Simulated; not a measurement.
Two isomers of C2H9NSi2: A = `C=N[SiH](C)[SiH3]`, B = `N=CC[SiH2][SiH3]`.

Isolated molecules relaxed with PBE0-D4/def2-TZVP; ΔE leaves out vibrations. CCSD(T)/CBS is the MP2 limit (def2-TZVPP, def2-QZVPP) plus CCSD(T) − MP2 in def2-TZVPP, frozen cores. DFT in def2-TZVPP. B3LYP here is the variant with VWN-RPA as its local correlation; programs differ in this. Each species was taken in one conformer, which may not be the lowest.

Question: Which is lower in electronic energy at CCSD(T)/CBS, and by how much? (Estimate.)

Answer: The calculation gave: A, by 13.3 kcal/mol.

Question: Give E(B) − E(A) in kcal/mol with HF/def2-TZVPP, ωB97M-V, r2SCAN-D4, B3LYP-D4, B2PLYP, CCSD(T)/def2-TZVPP, B3LYP. (An estimate is asked.)

Answer: The calculation gave: HF/def2-TZVPP 14.9, ωB97M-V 13.4, r2SCAN-D4 13.1, B3LYP-D4 13.9, B2PLYP 14.1, CCSD(T)/def2-TZVPP 12.8, B3LYP 14.0. None reverses the order clearly.

Largest T1 diagnostic: 0.013.

In def2-TZVPP, CCSD(T) changes the Hartree–Fock value by −2.1 kcal/mol (the triples alone add −0.3 kcal/mol) and MP2 changes it by −1.3 kcal/mol.

Wall-clock times of runs on species here (14 atoms): PBE0-D4/def2-TZVPP single point (2 runs), 4.3 to 7 s each; CCSD(T)/def2-TZVPP single point (2 runs), 14 to 22 min each. They ran on 4 threads of Arm Neoverse N1 or Arm Neoverse V1. The hosts were shared, so the times are rough. The program was a development build.
